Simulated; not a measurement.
CH3FGeOS can be A, `[F][GeH]1[O]C[S]1`, or B, `[F][Ge]1([SH])[CH2][O]1`.

Isolated molecules relaxed with PBE0-D4/def2-TZVP; ΔE leaves out vibrations. CCSD(T)/CBS adds triple-zeta CCSD(T) − MP2 to the extrapolated MP2 energy (def2 sets, frozen cores). DFT in def2-TZVPP. B3LYP here is the variant with VWN-RPA as its local correlation; programs differ in this. For Ge outer-core shells are correlated without core-valence functions, which leaves a few kJ/mol of doubt a bond. Scalar relativity is left out up to krypton. One conformer a species, not always the lowest.

A:

Z-matrix (Å, degrees):
```
Ge
O 1 1.784
C 1 2.438 2 35.0
F 1 1.729 2 110.6 3 112.1
S 1 2.187 2 82.0 3 -2.4
H 1 1.528 2 117.2 3 -128.3
H 3 1.092 1 122.8 2 88.9
H 3 1.092 1 126.5 2 -84.8
```

B:

Z-matrix (Å, degrees):
```
Ge
S 1 2.178
C 1 1.882 2 133.9
F 1 1.724 2 105.6 3 175.8
O 1 1.798 2 117.9 3 -55.5
H 2 1.345 1 91.3 3 18.4
H 3 1.089 1 121.1 2 15.0
H 3 1.089 1 119.3 2 166.3
```

**Question.** Which is lower in electronic energy at CCSD(T)/CBS, and by how much? (An estimate is asked.)

**Answer.** The program gave: A, by 97.1 kJ/mol.

**Question.** Give E(B) − E(A) in kJ/mol with B3LYP-D4, CCSD(T)/def2-TZVPP, B2PLYP, r2SCAN-D4, B3LYP, HF/def2-TZVPP, MP2/def2-TZVPP. (An estimate is asked.)

**Answer.** The program gave: B3LYP-D4 95.0, CCSD(T)/def2-TZVPP 97.7, B2PLYP 95.6, r2SCAN-D4 92.8, B3LYP 92.7, HF/def2-TZVPP 120.2, MP2/def2-TZVPP 98.5. None reverses the order clearly.

Largest T1 diagnostic: 0.014.

From PBE to PBE0 (25 % exact exchange), in def2-TZVPP and without D4, E(B) − E(A) moves by +12.1 kJ/mol. In def2-TZVPP, CCSD(T) changes the Hartree–Fock value by −22.5 kJ/mol (the triples alone add −3.0 kJ/mol) and MP2 changes it by −21.7 kJ/mol.

Wall-clock times of runs on species here (8 atoms): PBE0-D4/def2-TZVPP single point (2 runs), 3 s each; B3LYP-D4/def2-TZVPP single point (2 runs), 4.3 to 4.4 s each; r2SCAN-D4/def2-TZVPP single point (2 runs), 4.6 to 4.7 s each; PBE0-D4/def2-TZVP relaxation (2 runs), 26 to 57 s each; CCSD(T)/def2-TZVPP single point (2 runs), 2.4 min each. They ran on 4 threads of Arm Neoverse V1. The hosts were shared, and the program was a development build.
